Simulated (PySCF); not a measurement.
methylselanylethene (C3H6Se), SMILES C=C[Se]C.

Geometry: B3LYP-D3(BJ)/def2-SVP. One conformer was computed; it need not be the lowest.

Two levels are set side by side: TDDFT-PBE/def2-SVPD (PySCF) and TDDFT-LC-ωPBE/def2-SVPD (PySCF). Vertical, same geometry. The lowest singlet is HOMO→LUMO 62 %, HOMO→LUMO+1 36 % with PBE and HOMO→LUMO 65 %, HOMO→LUMO+5 18 % with the other functional; states are paired by order. Differences are taken from unrounded values.

```csv
quantity,TDDFT-LC-ωPBE,TDDFT-PBE,TDDFT-PBE minus TDDFT-LC-ωPBE
lowest singlet excitation (eV),4.80,4.24,-0.56
lowest triplet excitation (TDA) (eV),3.72,3.45,-0.26
first bright state (f over 0.05) (eV),5.75,4.64,-1.11
its oscillator strength,0.19,0.10,-0.09
```

Functionals without exact exchange tend to place singlet excitations lower, as here. Differences between two approximate levels are no errors against the true value.

Rough cost on one machine, each run with all the roots and properties that it gave: TDDFT-LC-ωPBE against TDDFT-PBE about 6 times.
